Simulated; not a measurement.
Q: Species: the mendelevium ion Md53+. Configuration: [Kr] 4d10 4f2. Method: Dirac Kohn-Sham, exchange-only PBE, spin-unpolarised, spherical densities, finite nucleus; open shells fill j = l - 1/2 first; Fermi nuclear charge, rms radius 5.89 fm (estimated from 0.836 A^(1/3) + 0.57 fm); computed with a radial shooting solver on a logarithmic mesh with Libxc functionals. Some entries of the table are withheld. Estimate them.

orbital  occ.  eigenvalue (Ry)  r(max) (bohr)
1s1/2       2        -10908.07       0.006778
2s1/2       2        -2269.637        0.04183
2p1/2       2        -2205.547            (1)
2p3/2       4        -1752.797            (2)
3s1/2       2              (3)         0.1185
3p1/2       2        -700.3052         0.1089
3p3/2       4        -591.8721         0.1286
3d3/2       4        -545.9393            (4)
3d5/2       6        -525.2022            (5)
4s1/2       2        -318.0544         0.2558
4p1/2       2              (6)         0.2500
4p3/2       4              (7)         0.2829
4d3/2       4        -249.3689            (8)
4d5/2       6        -242.9004            (9)
4f5/2       2        -217.6151         0.2215
4f7/2       0        -215.5883         0.2249

A: 
(1) 2p1/2 r(max) (bohr): 0.02891
(2) 2p3/2 r(max) (bohr): 0.03909
(3) 3s1/2 eigenvalue (Ry): -729.9336
(4) 3d3/2 r(max) (bohr): 0.09814
(5) 3d5/2 r(max) (bohr): 0.1032
(6) 4p1/2 eigenvalue (Ry): -304.4203
(7) 4p3/2 eigenvalue (Ry): -270.3274
(8) 4d3/2 r(max) (bohr): 0.2667
(9) 4d5/2 r(max) (bohr): 0.2753

Run time: the run behind this took 0.15 s of wall time on one thread (processor not recorded).
